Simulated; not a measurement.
The structure below was handed to an optimiser as a first guess. WHF5, start shape: octahedral, trans F/F, F/F, F/H.

```xyz
7

W      0.0000     0.0000     0.0381
H      0.0000     0.0000     2.0168
F      0.0000     0.0000    -2.2072
F      2.2453     0.0000     0.0381
F      0.0000     2.2453     0.0381
F     -2.2453     0.0000     0.0381
F      0.0000    -2.2453     0.0381
```
Charge 0, spin multiplicity 1.

Task: Where does a relaxation with B3LYP (VWN5)/def2-TZVP with def2 ECPs, restricted take it?

Result: After 8 energy evaluations the energy has fallen by 189.1 kcal/mol and the intended bonds are there, in a shape that is octahedral, trans F/F, F/F, F/H. The end point (C4v): saddle of order 2, 146i, 146i cm⁻¹. The lowest imaginary mode moves mainly H2, F3. The symmetry of the start probably held the run here.
Pushed off the saddle, the structure relaxes by a further 0.98 kcal/mol and now the bonds are those of the previous point, in a shape that is six-coordinate with largest angles of 170° and 168°, trans F/F, F/F, F/H (now against before: sorted bond angles differing by up to 21°). The end point (Cs): first-order saddle, 123i cm⁻¹. The lowest imaginary mode moves mainly H2, F3.
Pushed off the saddle, the structure relaxes by a further 0.73 kcal/mol and now the bonds are those of the previous point, in a shape that is six-coordinate with largest angles of 167° and 167°, trans F/F, F/F, F/H (now against before: sorted bond angles differing by up to 13°). The end point (Cs): minimum.

Final geometry:
Distances (Å): W1–H2 1.712, W1–F3 1.874, W1–F4 1.855, W1–F5 1.844, W1–F6 1.844, W1–F7 1.855; angles (°): H2–W1–F3 151.7, H2–W1–F4 77.8, H2–W1–F5 93.8, H2–W1–F6 93.8, H2–W1–F7 77.8, F3–W1–F4 84.4, F3–W1–F5 107.1, F3–W1–F6 107.1, F3–W1–F7 84.4, F4–W1–F5 86.6, F4–W1–F6 166.6, F4–W1–F7 101.5, F5–W1–F6 83.5, F5–W1–F7 166.6, F6–W1–F7 86.6.

Spin–orbit coupling is left out, which matters for heavy atoms. Bonds are judged by distance (1.2 times the sum of covalent radii, 1.32 for bridging hydrogen, 1.5 where pieces are held stiffly; atoms across a flat four-ring of two O, N, S or halogen bridges, and doubly bridged s-block atoms, are not joined).
